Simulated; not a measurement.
The numbers below are computed, except where a source is named.
Species: Bk76+. Configuration: [Ar] 3d3. Level of theory: scalar-relativistic Kohn-Sham, SCAN, spin-polarised, spherical densities, finite nucleus; open shells are filled with parallel spins first (spin-orbit coupling, left out, can overturn this in heavy ions); meta-GGA in the generalised Kohn-Sham scheme; Fermi nuclear charge, rms radius 5.82 fm (estimated from 0.836 A^(1/3) + 0.57 fm) (a radial shooting solver on a logarithmic mesh with Libxc functionals).

Unscreened Slater integrals over Kohn-Sham orbitals (eV). They are taken over the spin-up orbitals.

F0(3d,3d): 204.60
F2(3d,3d): 105.93
F4(3d,3d): 68.575
F0(3d,3p): 190.69
F2(3d,3p): 91.415
G1(3d,3p): 97.215
G3(3d,3p): 65.289
F0(3d,3s): 193.38
G2(3d,3s): 80.720
F0(3d,2p): 258.57
F2(3d,2p): 78.543
G1(3d,2p): 74.437
G3(3d,2p): 42.821
F0(3p,3p): 182.98
F2(3p,3p): 90.856
F0(3p,3s): 184.79
G1(3p,3s): 120.28
F0(3p,2p): 242.99
F2(3p,2p): 62.478
G0(3p,2p): 25.503
G2(3p,2p): 28.120
F0(3s,3s): 187.10
F0(3s,2p): 243.90
G1(3s,2p): 26.077
F0(2p,2p): 500.22
F2(2p,2p): 234.36

Derived for the open shells (J is the average intra-shell exchange parameter used in DFT+U). 3d: Racah B = F2/49 - 5 F4/441 = 1.384 eV, C = 35 F4/441 = 5.442 eV, C/B = 3.93, F4/F2 = 0.647, J = (F2 + F4)/14 = 12.46 eV.

Time and hardware: the run behind this took 0.16 s on one thread (processor not recorded).
